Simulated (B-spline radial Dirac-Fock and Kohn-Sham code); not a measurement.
## Auger decay of the M1 hole in Es⁶⁺

System: einsteinium as Es⁶⁺, [Rn] 5f7.

Level of theory: one-electron (LDA, Dirac) transition rates at Dirac-Fock energies; an atomic code on a B-spline grid. Kinetic energies are configuration averages from the vacuum level; the two-hole energies are estimated from single-hole states.

```
transition  kinetic energy (eV)  width (meV)  share (%)
   M1-M2O3                26.70          411        2.1
   M1-M2O4                151.8          242        1.2
   M1-M2O5                166.1          307        1.5
   M1-M3N3                226.3          627        3.2
   M1-M4N1                319.9          552        2.8
   M1-M5N1                568.5          741        3.7
   M1-M3N5                595.3          532        2.7
   M1-M3N6                998.4         4320       21.8
   M1-M3N7               1017.0         5120       25.8
   M1-M5N3               1123.2          264        1.3
   M1-M3O2               1231.1          249        1.3
   M1-M5N4               1427.8          250        1.3
   M1-M5N5               1494.0          327        1.6
   M1-M3O7               1603.3          258        1.3
   M1-M5N6               1896.7          263        1.3
   M1-M5N7               1916.3          377        1.9
```

Coster-Kronig rates are the weakest part of this model and often come out 1.5 to 2.5 times too large. The listed channels hold 75 % of the non-radiative rate. Summed by principal shells, of 19.8 eV in all: MMN 74.1 %, MMO 14.5 %, MNN 6.7 %, MMP 2.1 %, MNO 2.1 %, MNP 0.2 %.

Values without a named source are computed, but for edge energies of neutral atoms, which are taken from tables.
